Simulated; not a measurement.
Two structures, one formula

The two ends of one reaction step of CH5BCl2O, singlet (PBE0-D4/def2-TZVP).

A:

| atom | x (Å) | y (Å) | z (Å) |
| --- | --- | --- | --- |
| B1 | -0.4811 | 0.3486 | 1.2085 |
| O2 | 0.7001 | -0.0672 | 0.1837 |
| C3 | 0.3586 | -0.4872 | -1.1594 |
| Cl4 | -1.5310 | -1.1179 | 1.3602 |
| Cl5 | -1.3041 | 1.7974 | 0.4433 |
| H6 | 1.3026 | 0.6874 | 0.1491 |
| H7 | 0.1249 | 0.6337 | 2.1987 |
| H8 | -0.1862 | 0.3080 | -1.6662 |
| H9 | 1.2850 | -0.7372 | -1.6722 |
| H10 | -0.2687 | -1.3656 | -1.0454 |

B:

```xyz
10
angstrom
B -1.0047 -0.4800 0.6888
O -0.0238 -0.9567 -0.0766
C 0.3554 -0.3802 -1.3169
Cl -1.3429 -1.2854 2.2060
Cl -1.9689 0.9192 0.2240
H 1.5066 1.1459 1.6378
H 1.0935 1.7603 1.5411
H 0.7372 0.6314 -1.1672
H 1.1398 -1.0096 -1.7333
H -0.4921 -0.3448 -2.0036
```

Basis: def2-TZVPP; cores frozen in the correlated methods. B3LYP uses VWN-RPA correlation.

Question: Which structure is lower at CCSD(T), and by how much? (To be estimated.)

Answer: Computed: B, by 56.7 kJ/mol (electronic energy, against the other). By their contacts, A is CH₅BCl₂O ([CH3][OH][BH]([Cl])[Cl]) and B is a complex of CH₃BCl₂O ([CH3][O][B]([Cl])[Cl]) + H₂.

All methods give the same order:

| method | E(B) − E(A) (kJ/mol) |
| --- | --- |
| SPW92 | -33.9 |
| PBE-D4 | -60.0 |
| BLYP-D4 | -74.2 |
| r2SCAN-D4 | -61.4 |
| B97M-V | -66.7 |
| PBE0-D4 | -52.3 |
| B3LYP-D4 | -66.5 |
| r2SCAN0-D4 | -54.5 |
| BHLYP-D4 | -59.2 |
| CAM-B3LYP-D4 | -59.6 |
| wB97X-V | -54.6 |
| wB97M-V | -56.1 |
| B2PLYP | -64.7 |
| PBE-QIDH | -49.8 |
| RPA on PBE | -60.6 |
| HF | -72.6 |
| MP2 | -56.7 |
| CCSD | -56.3 |
| CCSD(T) | -56.7 |

The T1 diagnostic stays at or below 0.012.

Labels in which every atom is bracketed show which atoms are joined, not bond orders.

For scale, one of the runs: CCSD(T)/def2-TZVPP, 247 basis functions, launched by `dft run in.yaml --threads 4 --pin off --events-out ev --progress --plain --max-ram 9574MiB`. Hardware: 4 CPU threads of a Oxide Virtual Turin-like, shared host. Wall time 100 s; peak host memory 5.1 GiB.
